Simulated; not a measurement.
Relaxation of C$_{2}$H$_{6}$FNOSi (12 atoms, charge 0, multiplicity 1), to a largest force component of 0.02 eV/Å in at most 50 steps.

These are results of RKS PBE-D4/STO-3G, not measurements.

```xyz
12
Properties=species:S:1:pos:R:3:forces:R:3
C -0.596 -1.801 1.090 -3.32 4.86 2.97
Si 0.251 -0.519 0.048 6.17 -6.58 -4.83
O -0.561 0.928 -0.089 -0.30 0.77 3.39
C -0.082 2.048 -0.747 -5.76 4.33 2.49
N 0.920 2.183 -1.453 5.05 2.00 -4.04
F -0.985 3.101 -0.683 -0.60 -0.50 0.14
H -1.605 -1.972 0.665 0.24 -0.46 0.13
H -0.052 -2.681 1.128 1.65 -2.47 0.10
H -0.784 -1.375 2.143 0.13 -1.32 -0.80
H 1.604 -0.271 0.640 -0.87 0.63 0.93
H -1.434 0.523 0.143 -3.98 0.98 -0.25
H 1.510 1.357 -1.414 1.60 -2.25 -0.23
```

Where does it end, and by what steps?

It did not converge within its limit. Limits of this set-up: minimal basis. After 49 steps the energy has fallen by 5.393 eV; N5 moved furthest, 2.71 Å. Parted: O3–C4 (1.38 → 2.08 Å), N5–H12 (1.02 → 3.58 Å). Joined: Si2–H12 (2.69 → 1.45 Å).

| step | energy less start (eV) | largest force component (eV/Å) | accepted |
| --- | --- | --- | --- |
| 0 | 0.0000 | 6.581 | yes |
| 2 | -3.5575 | 1.375 | yes |
| 4 | -3.9692 | 1.278 | yes |
| 6 | -4.2307 | 1.042 | yes |
| 8 | -4.3719 | 1.533 | yes |
| 10 | -4.5500 | 1.117 | yes |
| 12 | -4.9043 | 0.860 | yes |
| 14 | -5.1898 | 0.743 | yes |
| 16 | -5.1390 | 1.855 | no |
| 18 | -5.2813 | 0.321 | yes |
| 20 | -5.3086 | 0.792 | yes |
| 22 | -5.3380 | 0.612 | yes |
| 24 | -5.3528 | 1.027 | yes |
| 26 | -5.3738 | 0.393 | yes |
| 28 | -5.3812 | 0.059 | yes |
| 30 | -5.3821 | 0.032 | yes |
| 32 | -5.3831 | 0.045 | yes |
| 34 | -5.3843 | 0.169 | yes |
| 36 | -5.3848 | 0.242 | no |
| 38 | -5.3869 | 0.160 | yes |
| 40 | -5.3877 | 0.077 | yes |
| 42 | -5.3836 | 0.524 | no |
| 44 | -5.3901 | 0.185 | yes |
| 46 | -5.3913 | 0.225 | yes |
| 48 | -5.3909 | 0.327 | no |
| 49 | -5.3928 | 0.033 | yes |

```xyz
12
Properties=species:S:1:pos:R:3
C -0.450 -1.452 0.340
Si 0.815 -0.105 0.663
O 0.083 1.501 0.696
C -0.839 1.804 -1.144
N -1.426 0.829 -1.613
F -0.398 3.081 -1.117
H -1.053 -1.168 -0.542
H 0.050 -2.414 0.139
H -1.129 -1.593 1.197
H 1.466 -0.309 1.958
H -0.759 1.362 1.278
H 1.824 -0.014 -0.381
```

Run time: 6.2 min on 1 thread of Intel(R) Xeon(R) Processor @ 2.50GHz (Skylake/Cascade Lake), with other jobs on the host, peak memory 0.19 GiB.
